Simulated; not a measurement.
One change: `O[SiH](I)CF` becomes `C[SiH](O)CF`.

PBE0-D4/def2-TZVP geometries, multiplicity 1. Each molecule was computed in one conformer, which needn't be the lowest.

Elements past krypton have def2 core potentials.  Spin–orbit coupling is left out; it splits and shifts lone-pair levels of the heavy atoms by tenths of an eV.

```json
{"property": "size of the dipole moment (PBE/def2-TZVPP) / D", "`O[SiH](I)CF`": "1.37"}
{"property": "HOMO–LUMO gap (ωB97M-V/def2-TZVPP) / eV", "`O[SiH](I)CF`": "11.49"}
{"property": "HOMO energy (B3LYP/def2-TZVPP) / eV", "`O[SiH](I)CF`": "-7.59"}
{"property": "HOMO–LUMO gap (B3LYP/def2-TZVPP) / eV", "`O[SiH](I)CF`": "7.03"}
{"property": "HOMO energy (ωB97M-V/def2-TZVPP) / eV", "`O[SiH](I)CF`": "-9.97"}
{"property": "size of the dipole moment (B3LYP/def2-TZVPP) / D", "`O[SiH](I)CF`": "1.42"}
```

(1) Give the same properties after the change, and the shifts. (Estimate.)

Answers

(1) Computed: 
```csv
property,`C[SiH](O)CF`,shift
size of the dipole moment (PBE/def2-TZVPP) / D,0.79,-0.58
HOMO–LUMO gap (ωB97M-V/def2-TZVPP) / eV,12.50,1.01
HOMO energy (B3LYP/def2-TZVPP) / eV,-7.94,-0.35
HOMO–LUMO gap (B3LYP/def2-TZVPP) / eV,8.07,1.04
HOMO energy (ωB97M-V/def2-TZVPP) / eV,-10.45,-0.48
size of the dipole moment (B3LYP/def2-TZVPP) / D,0.85,-0.57
```

With PBE0 the HOMO falls by 0.31 eV and the LUMO rises by 0.78 eV, so the gap widens by about 1.09 eV. PBE moves the HOMO by 0.01 eV and ωB97M-V by -0.48 eV. Dipoles are sizes alone; their direction can turn.

B3LYP here is the variant with VWN-RPA as its local correlation; programs differ in this.

Positive LUMOs are unbound, so they and the gaps depend on the basis.

Wall-clock times of runs on species here (9 to 12 atoms): PBE0-D4/def2-TZVPP single point (2 runs), 2.7 to 3.4 s each; B97M-V/def2-TZVPP single point, 8.5 s; wB97M-V/def2-TZVPP single point (2 runs), 10 to 12 s each; PBE0-D4/def2-TZVP relaxation (2 runs), 34 s to 1.8 min each; PBE0-D4/def2-TZVP vibrational analysis, 2.9 min. They ran on 4 threads of Arm Neoverse V2 or Intel Xeon Platinum 8259CL. The hosts were shared with other jobs. The program was a development build.
